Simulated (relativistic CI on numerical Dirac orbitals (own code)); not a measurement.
What each ingredient does to the levels of Sg XLVII

Base calculation: Dirac-Coulomb-Breit CI, orbitals from a KLI potential per configuration, model QED (radiative potential, 1s self-energy scaled to tabulated hydrogen-like ionisation energies), unscaled Slater integrals.

Configuration list (outside the closed core [Kr]): 4d¹⁰4f¹⁴, 4d¹⁰4f¹³5s, 4d¹⁰4f¹²5s², 4d¹⁰4f¹³5p, 4d¹⁰4f¹²5s5p, 4d¹⁰4f¹³5d, 4d⁹4f¹⁴5s, 4d¹⁰4f¹²5p², 4d¹⁰4f¹²5s5d, 4d⁹4f¹³5s², 4d¹⁰4f¹³5f, 4d¹⁰4f¹²5p5d, 4d⁹4f¹³5s5p, 4d⁹4f¹⁴5p, 4d¹⁰4f¹³6s, 4d¹⁰4f¹³5g. Levels of other configurations are missing.

Variants: (1) P86 correlation estimate; (2) only the first 3 configurations. Shifts of the energy above 4d¹⁰4f¹⁴ ¹S0, in eV, for the lowest level and the first level of each name with at least 55 % of one term (blank where a level changes its place among those of its configuration and J or its character, or is not in the variant):

```tsv
Level	Base	Δ(1)	Δ(2)
4d¹⁰4f¹⁴ ¹S0	0.000	0.000	0.000
4d¹⁰4f¹³5s ³F°4	336.722	+1.540	+0.155
4d¹⁰4f¹³5s ³F°2	364.201	+1.540	+0.219
4d¹⁰4f¹³5p ³D3	436.907	+1.822	
4d¹⁰4f¹³5p ³G3	464.594	+1.822	
4d¹⁰4f¹³5p ³G5	632.367	+1.822	
4d¹⁰4f¹³5p ³F4	636.492	+1.822	
4d¹⁰4f¹³5p ³D1	657.674	+1.822	
4d¹⁰4f¹²5s² ³H6	684.740	+2.881	+1.582
4d¹⁰4f¹²5s² ³F4	686.821	+2.881	+1.596
4d¹⁰4f¹²5s² ³P0	706.917	+2.881	+1.767
4d¹⁰4f¹²5s² ³H5	711.368	+2.881	+1.572
4d¹⁰4f¹²5s² ³F3	714.622	+2.881	+1.611
4d¹⁰4f¹²5s² ³P2	721.334	+2.881	+1.691
```

At this charge energies of transitions that change n are usually good to better than 1 %, and those within a shell (Δn = 0) to a few per cent.

Ionisation energy from the two ground configurations alone: base 2443.8 eV; P86 correlation estimate 2446.19 eV.

LS names give the leading component of a level, which can be under half, so a name can repeat, a term be missing and a line seem to break the LS rules.

Time and hardware: 3 timed runs behind this took 0.29 to 2.5 s of wall time each, on one thread (processor not recorded).
